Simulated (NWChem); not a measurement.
```tsv
	SMILES	formula	geometry optimised at
A	[NH2][Mg][Br]	MgNH2Br	B3LYP/6-31G* (spherical d)
B	[Cl][InH][F]	InHClF	PBE-D3(BJ)/def2-SVP
C	C=C/C=C/C#N	C5H5N	B3LYP/6-31G* (spherical d)
D	Cl[SiH2]I	SiH2ICl	PBE0/def2-SVP
```

### Question
Rank by dipole moment, lowest first, as NWChem gives it at M06-2X/def2-SVP; def2 core potentials past Kr. Flexible species stand in one conformer each, which need not be the lowest.

### Answer
D (1.35 D), A (2.40 D), B (3.19 D), C (4.52 D)
